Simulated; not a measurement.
```yaml
crystal:
  periodic: [false, false, false]
  atoms:
    - {symbol: C, position_ang: [1.862271, 0.005305, -0.126705]}
    - {symbol: C, position_ang: [-0.936551, 1.610111, -0.120534]}
    - {symbol: C, position_ang: [-0.926893, -1.616157, -0.113288]}
    - {symbol: Ge, position_ang: [0.001848, 0.001207, 0.524779]}
    - {symbol: H, position_ang: [0.007089, 0.004565, 2.085397]}
    - {symbol: H, position_ang: [2.404726, 0.899862, 0.238422]}
    - {symbol: H, position_ang: [1.881258, 0.014716, -1.235026]}
    - {symbol: H, position_ang: [2.403166, -0.896310, 0.223106]}
    - {symbol: H, position_ang: [-1.984305, 1.624900, 0.239786]}
    - {symbol: H, position_ang: [-0.949060, 1.629181, -1.228820]}
    - {symbol: H, position_ang: [-0.432496, 2.529512, 0.237843]}
    - {symbol: H, position_ang: [-1.975956, -1.633205, 0.243100]}
    - {symbol: H, position_ang: [-0.420075, -2.530759, 0.253391]}
    - {symbol: H, position_ang: [-0.935012, -1.642927, -1.221451]}
basis:
  gaussian: {orbitals: cc-pVDZ, final_grid: {core_spheres: 5, valence_spheres: 4, degree: 11}, nuclear_model: gaussian}
hamiltonian: {xc: {name: rPW86-PBE}, dispersion: d3bj}
scf: {lower_state_search: light}
output: {forces: true}
```

```sh
$ dft run in.yaml --threads 4 --pin off --events-out ev --progress --plain --max-ram 4787MiB
```

It prints (some lines left out):

```
Functional definition: rPW86-PBE
1495 factors; their error is unknown
mean field evaluation 1: about -59802.8288 eV, gradient 8.8e1 eV
mean field evaluation 2: about -59777.5788 eV, gradient 1.2e2 eV
mean field evaluation 4: about -59821.4980 eV, gradient 4.6e0 eV
mean field evaluation 8: about -59821.6776 eV, gradient 9.0e-2 eV
mean field evaluation 16: about -59821.6488 eV, gradient 4.9e-5 eV
mean field -59821.64875485 eV, -2198.4050431708 hartree, gradient 4.9e-5 eV, S^2 0.000000; 0 other end points of the search recorded, 0 dependent functions left out
reference -59821.64878355 eV, -2198.4050442254 hartree; 30, 30 occupied and 89, 89 virtual orbitals, 1495 factors
Total energy: -59821.91745655 eV, -2198.4149177762 hartree
Atom 0 at     1.862271     0.005305    -0.126705 Å, force     0.139679    -0.000076     0.075035 eV/Å
Atom 1 at    -0.936551     1.610111    -0.120534 Å, force    -0.190826     0.248306    -0.080296 eV/Å
Atom 2 at    -0.926893    -1.616157    -0.113288 Å, force    -0.188251    -0.250487    -0.079459 eV/Å
Atom 3 at     0.001848     0.001207     0.524779 Å, force    -0.198796    -0.000311     0.131962 eV/Å
Atom 4 at     0.007089     0.004565     2.085397 Å, force    -0.004428     0.000077     0.063880 eV/Å
Atom 5 at     2.404726     0.899862     0.238422 Å, force     0.080946     0.024286    -0.070852 eV/Å
Atom 6 at     1.881258     0.014716    -1.235026 Å, force    -0.088830    -0.002093     0.081650 eV/Å
Atom 7 at     2.403166    -0.896310     0.223106 Å, force     0.083874    -0.021899    -0.071375 eV/Å
Atom 8 at    -1.984305     1.624900     0.239786 Å, force     0.149055    -0.029344     0.022827 eV/Å
Atom 9 at    -0.949060     1.629181    -1.228820 Å, force     0.022956    -0.043590    -0.034851 eV/Å
Atom 10 at    -0.432496     2.529512     0.237843 Å, force     0.014329    -0.043891    -0.013978 eV/Å
Atom 11 at    -1.975956    -1.633205     0.243100 Å, force     0.146212     0.027671     0.024012 eV/Å
Atom 12 at    -0.420075    -2.530759     0.253391 Å, force     0.013513     0.044831    -0.013951 eV/Å
Atom 13 at    -0.935012    -1.642927    -1.221451 Å, force     0.020566     0.046520    -0.034604 eV/Å
Dipole moment:    -0.000241    -0.000264    -0.120756 e Å
```

It took 0.85 s on 4 threads of Arm Neoverse V1 on a shared host.
